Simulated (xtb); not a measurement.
xtb input (GFN2-xTB):

```bash
xtb mol.xyz --gfn 2 --ohess tight --chrg 0 --uhf 1
```
mol.xyz:
```
17

C      2.41079365    -0.19517766     0.09892692
C      1.06275340    -0.67421653    -0.16529219
C     -0.09657453     0.08872256    -0.20350924
C     -0.14362454     1.59759116    -0.15730425
C     -1.46544931    -0.60152133    -0.45471617
C     -2.36226005    -0.46548482     0.84258722
H      2.90838445    -0.78676070     0.86120987
H      3.02831204    -0.40991291    -0.87365299
H      2.55380220     0.88564306     0.30441831
H      0.92336427    -1.78224871    -0.19831800
H     -0.75909802     1.99694698    -0.98074122
H      0.87017619     2.02814555    -0.23515844
H     -0.56816253     1.89443914     0.77847008
H     -1.92460922    -0.14030368    -1.28319004
H     -1.33743912    -1.59692496    -0.65705283
H     -1.81683185    -0.93003322     1.69438781
H     -3.25971405    -1.02507049     0.66917286
```

Output:

```
           -------------------------------------------------
          |                Calculation Setup                |
           -------------------------------------------------

           -------------------------------------------------
          |                 G F N 2 - x T B                 |
           -------------------------------------------------

        Reference                      10.1021/acs.jctc.8b01176
      * Hamiltonian:
        H0-scaling (s, p, d)           1.850000    2.230000    2.230000
        zeta-weighting                 0.500000
      * Dispersion:
        s8                             2.700000
        a1                             0.520000
        a2                             5.000000
        s9                             5.000000
      * Repulsion:
        kExp                           1.500000    1.000000
        rExp                           1.000000
      * Coulomb:
        alpha                          2.000000
        third order                    shell-resolved
        anisotropic                    true
        a3                             3.000000
        a5                             4.000000
        cn-shift                       1.200000
        cn-exp                         4.000000
        max-rad                        5.000000

          ...................................................
          :                      SETUP                      :
          :.................................................:
          :  # basis functions                  35          :
          :  # atomic orbitals                  35          :
          :  # shells                           23          :
          :  # electrons                        35          :
          :  max. iterations                   250          :
          :  Hamiltonian                  GFN2-xTB          :
          :  restarted?                      false          :
          :  GBSA solvation                  false          :
          :  PC potential                    false          :
          :  electronic temp.          300.0000000     K    :
          :  accuracy                    1.0000000          :
          :  -> integral cutoff          0.2500000E+02      :
          :  -> integral neglect         0.1000000E-07      :
          :  -> SCF convergence          0.1000000E-05 Eh   :
          :  -> wf. convergence          0.1000000E-03 e    :
          :  Broyden damping             0.4000000          :
          :  net charge                          0          :
          :  unpaired electrons                  1          :
          ...................................................

 iter      E             dE          RMSdq      gap      omega  full diag
   1    -18.5625392 -0.185625E+02  0.340E+00    3.59       0.0  T
   2    -18.5894566 -0.269173E-01  0.191E+00    3.57       1.0  T
   3    -18.5891005  0.356048E-03  0.719E-01    3.57       1.0  T
   4    -18.5872197  0.188081E-02  0.508E-01    3.64       1.0  T
   5    -18.5907035 -0.348381E-02  0.771E-02    3.60       1.0  T
   6    -18.5907273 -0.238175E-04  0.396E-02    3.59       1.0  T
[...]
           -------------------------------------------------
 projected vibrational frequencies (cm⁻¹)
eigval :       -0.00    -0.00    -0.00    -0.00     0.00     0.00
eigval :        6.85    64.80    83.63   161.40   186.76   270.08
Molecule has no symmetry elements
It seems to be the C1 point group
eigval :      287.47   379.75   467.97   504.38   573.48   805.54
eigval :      806.69   828.54   980.31  1006.41  1026.70  1047.99
eigval :     1060.71  1120.31  1134.39  1186.33  1215.97  1251.59
eigval :     1336.61  1398.78  1404.22  1407.47  1467.56  1474.20
eigval :     1483.44  1484.73  1499.13  1724.90  2964.37  2966.90
eigval :     2986.68  2989.17  3005.00  3034.54  3041.99  3043.12
eigval :     3063.25  3119.74  3159.34
 reduced masses (amu)
   1:  9.87   2:  9.46   3:  9.92   4:  9.86   5:  9.03   6: 10.54   7:  2.32   8:  1.36
   9:  7.14  10:  7.99  11:  1.96  12:  8.44  13:  8.16  14:  7.69  15:  8.50  16:  7.38
  17:  6.57  18:  2.05  19:  8.61  20:  3.12  21:  4.50  22:  5.14  23:  4.53  24:  4.46
  25:  5.59  26:  9.73  27:  8.41  28:  8.48  29:  2.73  30:  3.13  31:  4.12  32:  3.74
  33:  2.87  34:  2.67  35:  2.23  36:  1.61  37:  1.62  38:  1.62  39:  1.68  40: 11.53
  41:  1.56  42:  1.90  43:  1.79  44:  1.92  45:  1.51  46:  1.83  47:  1.67  48:  1.60
  49:  1.73  50:  1.44  51:  2.13
 IR intensities (km·mol⁻¹)
   1:  0.09   2:  0.01   3:  0.04   4:  0.03   5:  0.19   6:  0.00   7:  0.15   8:  0.38
   9:  0.53  10:  1.29  11:  0.57  12:  4.16  13:  0.17  14:  1.00  15:  8.53  16: 18.54
  17: 36.88  18:  1.93  19:  1.70  20:  7.11  21:  3.93  22: 13.29  23:  0.66  24:  2.99
  25:  7.08  26:  4.27  27: 22.51  28: 14.20  29:  1.12  30:  1.88  31: 10.72  32:  6.51
  33:  1.58  34:  3.69  35:  0.67  36:  0.63  37:  4.54  38:  6.20  39:  1.92  40:  5.81
  41: 32.78  42: 36.29  43: 18.49  44: 48.56  45: 40.37  46: 24.92  47: 34.34  48:  5.48
  49: 63.24  50: 24.70  51: 42.31
 Raman intensities (Ä⁴*amu⁻¹)
   1:  0.00   2:  0.00   3:  0.00   4:  0.00   5:  0.00   6:  0.00   7:  0.00   8:  0.00
   9:  0.00  10:  0.00  11:  0.00  12:  0.00  13:  0.00  14:  0.00  15:  0.00  16:  0.00
  17:  0.00  18:  0.00  19:  0.00  20:  0.00  21:  0.00  22:  0.00  23:  0.00  24:  0.00
  25:  0.00  26:  0.00  27:  0.00  28:  0.00  29:  0.00  30:  0.00  31:  0.00  32:  0.00
  33:  0.00  34:  0.00  35:  0.00  36:  0.00  37:  0.00  38:  0.00  39:  0.00  40:  0.00
  41:  0.00  42:  0.00  43:  0.00  44:  0.00  45:  0.00  46:  0.00  47:  0.00  48:  0.00
  49:  0.00  50:  0.00  51:  0.00
 output can be read by thermo (or use thermo option).
 writing <g98.out> molden fake output.
 recommended (thermochemical) frequency scaling factor: 1.0
           -------------------------------------------------
          |             Thermodynamic Functions             |
           -------------------------------------------------

c1  symmetry found (for desy threshold:  0.10E+00) used in thermo

          ...................................................
          :                      SETUP                      :
          :.................................................:
          :  # frequencies                          45      :
          :  # imaginary freq.                       0      :
          :  linear?                             false      :
          :  only rotor calc.                    false      :
          :  symmetry                               c1      :
          :  rotational number                       1      :
          :  scaling factor                  1.0000000      :
          :  rotor cutoff                   50.0000000 cm⁻¹ :
          :  imag. cutoff                  -20.0000000 cm⁻¹ :
          :.................................................:

    mode    ω/cm⁻¹     T·S(HO)/kcal·mol⁻¹    T·S(FR)/kcal·mol⁻¹   T·S(vib)
   ------------------------------------------------------------------------
       1      6.85    -2.61223 (  0.04%)    -1.64147 ( 99.96%)    -1.64181
       2     64.80    -1.28369 ( 73.82%)    -0.97936 ( 26.18%)    -1.20403
       3     83.63    -1.13410 ( 88.67%)    -0.90385 ( 11.33%)    -1.10801
       4    161.40    -0.75530 ( 99.09%)    -0.70923 (  0.91%)    -0.75488
       5    186.76    -0.67375 ( 99.49%)    -0.66603 (  0.51%)    -0.67371
       6    270.08    -0.47576 ( 99.88%)    -0.55679 (  0.12%)    -0.47585
       7    287.47    -0.44389 ( 99.91%)    -0.53830 (  0.09%)    -0.44397
Note: The following floating-point exceptions are signalling: IEEE_UNDERFLOW_FLAG IEEE_DENORMAL
normal termination of xtb
   ------------------------------------------------------------------------

   temp. (K)  partition function   enthalpy   heat capacity  entropy
                                   cal/mol     cal/K/mol   cal/K/mol   J/K/mol
 298.15  VIB  0.345E+04             3839.679     22.507     25.456
         ROT  0.174E+06              888.752      2.981     26.966
         INT  0.602E+09             4728.431     25.488     52.422
         TR   0.734E+27             1481.254      4.968     39.150
         TOT                        6209.6849    30.4560    91.5723   383.1386

       T/K    H(0)-H(T)+PV         H(T)/Eh          T*S/Eh         G(T)/Eh
   ------------------------------------------------------------------------
    298.15    0.989576E-02    0.156868E+00    0.435090E-01    0.113359E+00
   ------------------------------------------------------------------------

         :::::::::::::::::::::::::::::::::::::::::::::::::::::
         ::                  THERMODYNAMIC                  ::
         :::::::::::::::::::::::::::::::::::::::::::::::::::::
         :: total free energy         -18.230968011280 Eh   ::
         ::.................................................::
         :: total energy              -18.344326701926 Eh   ::
         :: zero point energy           0.146971891152 Eh   ::
         :: G(RRHO) w/o ZPVE           -0.033613200505 Eh   ::
         :: G(RRHO) contrib.            0.113358690646 Eh   ::
         :::::::::::::::::::::::::::::::::::::::::::::::::::::

optimized geometry written to: xtbopt.xyz

           -------------------------------------------------
          | TOTAL ENERGY              -18.344326701926 Eh   |
          | TOTAL ENTHALPY            -18.187459048025 Eh   |
          | TOTAL FREE ENERGY         -18.230968011280 Eh   |
          | GRADIENT NORM               0.000798322999 Eh/α |
          | HOMO-LUMO GAP               3.182818862109 eV   |
           -------------------------------------------------

------------------------------------------------------------------------
------------------------------------------------------------------------
 total:
 SCF:
 ANC optimizer:
 analytical hessian:
```
